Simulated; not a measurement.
Neutral plutonium, 94 electrons, occupied as [Hg] 5f6 6p4 7s2 7p2 (not the ground configuration). Method: scalar-relativistic Kohn-Sham, PBE, spin-unpolarised, spherical densities, finite nucleus; Fermi nuclear charge, rms radius 5.8948 fm; computed with a radial shooting solver on a logarithmic mesh with Libxc functionals.

Local quantities along the radius. ELF = 1/(1 + alpha^2) is the electron localisation function; alpha = (tau - tau_W)/tau_unif compares the Pauli kinetic energy density with that of the uniform gas. tau is taken from the large components.

r (bohr)	ELF	alpha
0.0007405	1.000	0.01827
0.000869	1.000	0.01946
0.001028	1.000	0.02099
0.001206	0.999	0.02280
0.001416	0.999	0.02504
0.001675	0.999	0.02801
0.001965	0.999	0.03165
0.002325	0.999	0.03664
0.002728	0.998	0.04297
0.003227	0.997	0.05203
0.003787	0.996	0.06407
0.004444	0.993	0.08119
0.005257	0.989	0.1077
0.006169	0.979	0.1462
0.007298	0.958	0.2096
0.008564	0.914	0.3060
0.01005	0.827	0.4581
0.01189	0.670	0.7019
0.01395	0.495	1.010
0.0165	0.367	1.313
0.01937	0.337	1.404
0.02273	0.398	1.231
0.02688	0.536	0.9310
0.03155	0.668	0.7057
0.03732	0.740	0.5930
0.0438	0.729	0.6100
0.05181	0.619	0.7853
0.0608	0.449	1.108
0.07135	0.351	1.358
0.0844	0.417	1.183
0.09904	0.584	0.8437
0.1172	0.698	0.6576
0.1375	0.667	0.7070
0.1613	0.478	1.046
0.1909	0.311	1.488
0.224	0.404	1.214
0.2649	0.632	0.7629
0.3109	0.716	0.6293
0.3678	0.636	0.7567
0.4316	0.419	1.179
0.5065	0.304	1.514
0.5992	0.462	1.079
0.7031	0.628	0.7695
0.8318	0.604	0.8095
0.9761	0.484	1.034
1.145	0.406	1.210
1.355	0.419	1.177
1.59	0.434	1.143
1.881	0.337	1.402
2.207	0.179	2.140
2.59	0.111	2.834
3.064	0.191	2.061
3.596	0.444	1.119
4.254	0.618	0.7865
4.992	0.588	0.8374
5.905	0.434	1.143
6.929	0.249	1.736
8.132	0.108	2.881
9.619	0.031	5.551
11.29	0.007	12.32
13.35	0.001	35.81
15.67	0.000	126.9

On this mesh the ELF has minima near r = 0.019, 0.071, 0.19, 0.51, 1.1, 2.6 bohr, which separate the shells, and maxima near 0.037 (0.74), 0.12 (0.70), 0.31 (0.72), 0.70 (0.63), 1.6 (0.43), 4.3 (0.62).

Self-consistent cycle (total energy in hartree, residual of the potential): 1: -29546.72835, 1e+01; 2: -29548.31324, 6e+00; 3: -29547.63806, 1e+00; 4: -29547.32945, 2e-01; 5: -29547.33343, 2e-02; 6: -29547.34000, 9e-04; 7: -29547.34006, 7e-04; 8: -29547.34008, 2e-04; 9: -29547.34008, 1e-05; 10: -29547.34008, 4e-06; 11: -29547.34008, 8e-07; 12: -29547.34008, 3e-08; 13: -29547.34008, 2e-08.

Cost: the calculation behind this took 0.19 s of wall time on one thread (processor not recorded).
